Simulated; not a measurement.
Reactions of CH₈AlBGe, SMILES `[CH3][GeH2][BH][AlH2]`.

Computed with an electronic-structure code on PBE0-D4/def2-TZVP structures; ΔE is electronic, products minus reactants. CBS: MP2 limit from def2 TZ/QZ plus the TZ coupled-cluster correction, frozen cores. This one scheme is used for every species. DFT in def2-TZVPP. def2 core potentials past Kr. For Ge, I, Se outer-core shells are correlated without core-valence functions, which leaves a few kJ/mol of doubt a bond. Scalar relativity is left out up to krypton. Each species was taken in one conformer, which may not be the lowest. Close contacts that the SMILES don't draw, and that count in the energies: Se···Al 2.75 Å in `[AlH2][BH]C[SeH]`.

```csv
reaction,CCSD(T)/CBS(def2) (eV)
`[CH3][GeH2][BH][AlH2]` + `[OH][AlH][Cl]` → `O[BH][AlH2]` + `[CH3][GeH2][AlH][Cl]`,-0.11
`[CH3][GeH2][BH][AlH2]` + CH₃NH₂ → `C[NH][GeH2][CH3]` + `[BH2][AlH2]`,0.03
`[CH3][GeH2][BH][AlH2]` + `CC[SeH]` → `[AlH2][BH]C[SeH]` + `[CH3][GeH2][CH3]`,?
`[CH3][GeH2][BH][AlH2]` + `C=N` → `C=[N][GeH2][CH3]` + `[BH2][AlH2]`,?
`[CH3][GeH2][BH][AlH2]` + `C=COC` → `C=C[O][AlH2]` + `C[BH][GeH2][CH3]`,-2.50
`[CH3][GeH2][BH][AlH2]` + HCl → `[CH3][GeH2][Cl]` + `[BH2][AlH2]`,-0.77
`[CH3][GeH2][BH][AlH2]` + `CCC` → `CCC[BH][AlH2]` + `[CH3][GeH3]`,0.04
`[CH3][GeH2][BH][AlH2]` + `CNNC` → `C[NH][GeH2][CH3]` + `CN[BH][AlH2]`,-3.11
`[CH3][GeH2][BH][AlH2]` + HI → `[AlH2][I]` + `[BH2][GeH2][CH3]`,-1.81
`[CH3][GeH2][BH][AlH2]` + `C=CC` → `C=CCC` + `[AlH2][BH][GeH3]`,?
```

**Question.** Fill in the missing values. (Best estimate.)

**Answer.** The calculation gave: `[CH3][GeH2][BH][AlH2]` + `CC[SeH]` → `[AlH2][BH]C[SeH]` + `[CH3][GeH2][CH3]`: -0.56 eV; `[CH3][GeH2][BH][AlH2]` + `C=N` → `C=[N][GeH2][CH3]` + `[BH2][AlH2]`: +0.01 eV; `[CH3][GeH2][BH][AlH2]` + `C=CC` → `C=CCC` + `[AlH2][BH][GeH3]`: +0.31 eV.

Largest T1 diagnostic: 0.014, for `O[BH][AlH2]`.

Wall-clock times of runs on species here (2 to 15 atoms): PBE0-D4/def2-TZVPP single point (28 runs), 0.2 to 5.5 s each on 2 to 4 threads; PBE0-D4/def2-TZVP relaxation (28 runs), 0.65 s to 1.8 min each on 2 to 4 threads; CCSD(T)/def2-TZVPP single point (28 runs), 0.25 s to 14 min each on 2 to 4 threads, plus one NVIDIA H100 GPU for one of the runs; PBE0-D4/def2-TZVP vibrational analysis (23 runs), 1.5 s to 4.2 min each on 2 to 4 threads. They ran on various AMD EPYC, Arm Neoverse and Intel Xeon processors (where recorded). Some hosts and some GPUs were shared, so the times are rough. The program was a development build.
